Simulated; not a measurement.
All-electron atom: Es LIII in [Kr] 4d10 4f1.

Calculated with a radial shooting solver on a logarithmic mesh with Libxc functionals: scalar-relativistic Kohn-Sham, XLYP, spin-unpolarised, spherical densities, finite nucleus; Fermi nuclear charge, rms radius 5.85 fm (estimated from 0.836 A^(1/3) + 0.57 fm).

Energy parts (Ry):
part                        energy
total                  -63828.4532
kinetic                 78340.3440
electron-nucleus      -154774.2947
Hartree                 13475.4051
exchange-correlation     -869.9075

Orbitals (lengths in bohr, moments of r in powers of bohr; r(90%) holds 90 % of the orbital's charge):
1s: occ. 2; eigenvalue (Ry) -10406.13; <r> 0.01220; <r^4> 1.312e-07; <r^2> 0.0002113; r(90%) 0.0228
2s: occ. 2; eigenvalue (Ry) -2155.505; <r> 0.05114; <r^4> 0.00001727; <r^2> 0.003125; r(90%) 0.0802
2p: occ. 6; eigenvalue (Ry) -1777.287; <r> 0.04872; <r^4> 0.00001705; <r^2> 0.002916; r(90%) 0.0799
3s: occ. 2; eigenvalue (Ry) -694.4778; <r> 0.1314; <r^4> 0.0005893; <r^2> 0.01980; r(90%) 0.193
3p: occ. 6; eigenvalue (Ry) -590.6431; <r> 0.1370; <r^4> 0.0007355; <r^2> 0.02176; r(90%) 0.205
3d: occ. 10; eigenvalue (Ry) -511.7245; <r> 0.1249; <r^4> 0.0005648; <r^2> 0.01815; r(90%) 0.192
4s: occ. 2; eigenvalue (Ry) -303.7820; <r> 0.2692; <r^4> 0.009319; <r^2> 0.08164; r(90%) 0.382
4p: occ. 6; eigenvalue (Ry) -267.0797; <r> 0.2871; <r^4> 0.01233; <r^2> 0.09338; r(90%) 0.411
4d: occ. 10; eigenvalue (Ry) -236.0020; <r> 0.2877; <r^4> 0.01315; <r^2> 0.09473; r(90%) 0.419
4f: occ. 1; eigenvalue (Ry) -208.3812; <r> 0.2648; <r^4> 0.009850; <r^2> 0.07937; r(90%) 0.393
5s: occ. 0; eigenvalue (Ry) -168.2638; <r> 0.4751; <r^4> 0.08535; <r^2> 0.2521; r(90%) 0.660
5p: occ. 0; eigenvalue (Ry) -152.5094; <r> 0.5075; <r^4> 0.1124; <r^2> 0.2888; r(90%) 0.708
5d: occ. 0; eigenvalue (Ry) -138.4063; <r> 0.5239; <r^4> 0.1315; <r^2> 0.3099; r(90%) 0.739
5f: occ. 0; eigenvalue (Ry) -125.8859; <r> 0.5180; <r^4> 0.1311; <r^2> 0.3050; r(90%) 0.743

The highest occupied level is 4f at -2835.2 eV. Summed over all electrons, <r^2> = 2.126 bohr^2, which gives a Langevin (diamagnetic) susceptibility term of -1.68 x 10^-6 cm^3/mol. The electron density at the nucleus is 1.255e+07 e/bohr^3 (large components only).

Cost: the calculation behind this took 0.15 s (wall time) on one thread (processor not recorded).
